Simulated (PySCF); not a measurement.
Species: C8H11BO.
Bonds: C1–B2, B2–C3, B2–C4, C4–C5 (aromatic), C5–C6 (aromatic), C6–C7 (aromatic), C7–O8, C7–C9 (aromatic), C9–C10 (aromatic), C4–C10 (aromatic). Hydrogens: H11, H12, H13 on C1; H14, H15, H16 on C3; H17 on C5; H18 on C6; H19 on O8; H20 on C9; H21 on C10.

The calculation used PBE0-D3(BJ)/def2-SVP geometry optimisation, gas phase (PySCF).

Give the optimised bond lengths and angles.

```tsv
bond	length (Å)	order
C1–B2, B2–C3	1.578	single
B2–C4	1.562	single
C4–C5, C4–C10	1.410	aromatic
C5–C6, C9–C10	1.387	aromatic
C6–C7, C7–C9	1.400	aromatic
C7–O8	1.344	single
C1–H11 and 5 like bonds	1.103	single
C5–H17, C10–H21	1.093	single
C6–H18, C9–H20	1.093	single
O8–H19	0.964	single
```

Bonds in one row agree within 0.01 Å and their mean is given. Orders are formal, as drawn. A selection of angles:
```tsv
angle	degrees
B2–C1–H11	116.4
B2–C1–H12	106.7
B2–C1–H13	112.0
H11–C1–H12	106.9
H11–C1–H13	108.7
H12–C1–H13	105.4
C1–B2–C3	117.0
C1–B2–C4	121.6
B2–C4–C5	121.8
C5–C4–C10	116.1
C4–C5–C6	122.4
C4–C5–H17	119.4
C6–C5–H17	118.2
C5–C6–C7	119.8
C5–C6–H18	120.5
C7–C6–H18	119.7
C6–C7–O8	122.5
C6–C7–C9	119.5
O8–C7–C9	118.0
C7–O8–H19	109.3
C10–C9–H20	121.8
C4–C10–C9	122.6
```

Torsions: C1–B2–C4–C5 -1° (synperiplanar); H19–O8–C7–C6 0° (synperiplanar). The mirror-image conformer, all signs reversed, is as good.

The C–C distances run from 1.386 Å (C9–C10, aromatic) to 1.411 Å (C4–C10, aromatic), a spread of 0.025 Å. B2 (three-coordinate boron) is planar (angles 121.6°, 121.4° and 117.0°, sum 360.0°, 0.00 Å off the plane of its three neighbours). The 10 heavy atoms lie in one plane (0.009 Å rms). The 6-membered ring C4–C5–C6–C7–C9–C10 has internal angles of 116.1° to 122.6°; it is planar, 0.00 Å rms from its mean plane, widest ring torsion 0°. Of the pairs four or more bonds apart, H11···H17 is among the closest relative to their van der Waals radii: 2.09 Å, 87 % of the sum of Bondi's values.

Stationary, but not proved a minimum. The numbers are those of one conformer (C6–C7–O8–H 0°).

Cost: the PBE0-D3(BJ)/def2-SVP geometry optimisation behind this (21 atoms in its input) took 11 min of wall time on one thread (processor not recorded).
